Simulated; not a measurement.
All-electron atom: Hs I in [Rn] 5f14 6d6 7s2 (the NIST ground configuration). Method: Dirac Kohn-Sham, HCTH/407, spin-unpolarised, spherical densities, point nucleus; open shells fill j = l - 1/2 first; computed with a radial shooting solver on a logarithmic mesh with Libxc functionals.

Normalised radial functions P(r) = r R(r) (large component), r in bohr:

r            6p3/2    7s1/2
0.0004656   0.0006   0.0289
0.0005464   0.0008   0.0315
0.0006361   0.0011   0.0341
0.0007464   0.0015   0.0370
0.000869    0.0020   0.0399
0.00102     0.0026   0.0429
0.001197    0.0035   0.0460
0.001393    0.0045   0.0490
0.001635    0.0060   0.0519
0.001918    0.0079   0.0546
0.002233    0.0103   0.0568
0.002621    0.0135   0.0585
0.003051    0.0174   0.0594
0.003581    0.0226   0.0592
0.004202    0.0293   0.0576
0.004892    0.0372   0.0545
0.00574     0.0476   0.0491
0.006736    0.0603   0.0413
0.007842    0.0747   0.0313
0.009203    0.0925   0.0180
0.01071     0.1118   0.0028
0.01257     0.1339  -0.0154
0.01475     0.1569  -0.0349
0.01718     0.1777  -0.0532
0.02016     0.1957  -0.0701
0.02347     0.2054  -0.0813
0.02754     0.2032  -0.0846
0.03232     0.1831  -0.0764
0.03762     0.1432  -0.0560
0.04415     0.0773  -0.0213
0.05181    -0.0106   0.0232
0.06031    -0.1056   0.0673
0.07078    -0.2005   0.1042
0.0824     -0.2633   0.1179
0.09669    -0.2743   0.0992
0.1135     -0.2095   0.0439
0.1321     -0.0768  -0.0323
0.155       0.1099  -0.1124
0.1819      0.2870  -0.1582
0.2118      0.3786  -0.1432
0.2485      0.3367  -0.0594
0.2893      0.1541   0.0611
0.3395     -0.1357   0.1777
0.3984     -0.4132   0.2226
0.4638     -0.5476   0.1654
0.5443     -0.4716   0.0124
0.6337     -0.1961  -0.1650
0.7436      0.2198  -0.3053
0.8727      0.6313  -0.3328
1.016       0.9092  -0.2350
1.192       1.0243  -0.0283
1.399       0.9643   0.2255
1.629       0.7963   0.4491
1.911       0.5734   0.6165
2.225       0.3736   0.6888
2.611       0.2099   0.6745
3.064       0.1026   0.5874
3.567       0.0449   0.4666
4.186       0.0160   0.3352
4.912       0.0047   0.2223
5.719       0.0012   0.1362
6.711       0.0002   0.0695
7.813       0.0000   0.0312
9.169       0.0000   0.0113

6p3/2: eigenvalue -40.681 eV, 4 radial nodes at r = 0.0509, 0.141, 0.316, 0.686 bohr, <r> = 1.36 bohr, 90 % of the charge inside 1.96 bohr. 7s1/2: eigenvalue -7.657 eV, 6 radial nodes at r = 0.0110, 0.0478, 0.124, 0.269, 0.550, 1.21 bohr, <r> = 2.79 bohr, 90 % of the charge inside 4.14 bohr.

The calculation behind this took 0.32 s of wall time on one thread (processor not recorded).
